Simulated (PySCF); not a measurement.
# Broadened absorption spectrum of B(SeMe2)H3

Species: B(SeMe2)H3, C2H9BSe.
Z-matrix (Å and degrees, PBE0-D3(BJ)/def2-SVP geometry), rows numbered from 1:
```
B 
Se  1  2.0695
C   2  1.9334  1  101.09
C   2  1.9326  1  101.30  3  -100.12
H   3  1.0979  2  108.72  1   -46.36
H   3  1.0977  2  110.14  1  -168.90
H   3  1.0977  2  106.77  1    71.72
H   4  1.0980  2  108.81  1    46.10
H   4  1.0978  2  110.16  1   168.58
H   4  1.0977  2  106.87  1   -72.04
H   1  1.2212  2  102.39  3   -70.86
H   1  1.2211  2  102.64  3   170.80
H   1  1.2222  2  104.52  3    49.80
```

The calculation used PySCF, TDDFT wB97X-D/def2-SVPD, vertical, gas phase, core orbitals frozen in the response. The wB97X-D/def2-SVPD calculation is non-relativistic and has no spin–orbit coupling, an omission that weighs most on selenium.

Computed states:

```json
{"state": "S1", "E (eV)": "6.31", "f": "0.013"}
{"state": "S2", "E (eV)": "7.20", "f": "0.038"}
{"state": "S3", "E (eV)": "7.31", "f": "0.041"}
{"state": "S4", "E (eV)": "7.36", "f": "0.023"}
{"state": "S5", "E (eV)": "7.59", "f": "0.083"}
{"state": "S6", "E (eV)": "7.99", "f": "0.112"}
{"state": "S7", "E (eV)": "8.02", "f": "0.014"}
{"state": "S8", "E (eV)": "8.09", "f": "0.059"}
{"state": "S9", "E (eV)": "8.14", "f": "0.019"}
{"state": "S10", "E (eV)": "8.27", "f": "0.0037"}
```

Each state is given a Gaussian of 0.4 eV full width at half maximum, with ε(max) = 2.175×10⁸ f / Δν̃ (Δν̃ the width in cm⁻¹). The cross-section is σ = 3.8235×10⁻²¹ ε cm², given in Mb (10⁻¹⁸ cm²). The width is an assumption, not a result. The curve ends short of the highest state used, and states not computed would add to its high-energy end.

Task: What does the envelope look like, and where are its maxima?

Result: 
(E (eV), σ (Mb)): (5.71, 0.01), (5.76, 0.02), (5.82, 0.06), (5.87, 0.13), (5.93, 0.29), (5.99, 0.60), (6.04, 0.99), (6.10, 1.61), (6.15, 2.21), (6.21, 2.86), (6.27, 3.28), (6.32, 3.34), (6.38, 3.04), (6.43, 2.56), (6.49, 1.85), (6.55, 1.19), (6.60, 0.77), (6.66, 0.45), (6.71, 0.38), (6.77, 0.58), (6.83, 1.24), (6.88, 2.30), (6.94, 4.46), (7.00, 7.77), (7.05, 11.38), (7.11, 16.40), (7.16, 20.66), (7.22, 25.16), (7.28, 28.45), (7.33, 30.13), (7.39, 31.11), (7.44, 31.29), (7.50, 30.95), (7.56, 30.04), (7.61, 28.98), (7.67, 27.96)

Maxima: 197 nm (6.30 eV), ε about 880, made up of S1 (100%); 167 nm (7.44 eV), ε about 8200, made up of S2 (12%), S3 (25%), S4 (17%) and S5 (46%) (ε in L mol⁻¹ cm⁻¹; maxima over ε = 5, shares over 10%).

Task: Coming from long wavelengths, where does ε first pass 100 L mol⁻¹ cm⁻¹?

Result: At about 208 nm (5.95 eV), 0.35 eV below S1.

Task: On this curve, what absorbance would a 10⁻⁴ mol/L sample give at 193 nm over a 1 cm path?

Result: 193 nm is 6.424 eV, where ε is about 690 L mol⁻¹ cm⁻¹, so A = ε c l ≈ 0.069 (Beer–Lambert, with the gas-phase spectrum and the assumed width).

Task: What would ε be at 7.44 eV, the highest of these maxima, with half the width (0.2 eV)?

Result: About 6060 L mol⁻¹ cm⁻¹ against 8190, a factor of about 0.7; a lone state at its own centre would give exactly 2.

Cost: the TDDFT wB97X-D/def2-SVPD run behind this (13 atoms in its input) needed 55 s of wall time on one thread of AMD EPYC, with a peak memory of 0.82 GiB. The host was shared with other jobs, which can slow a run.
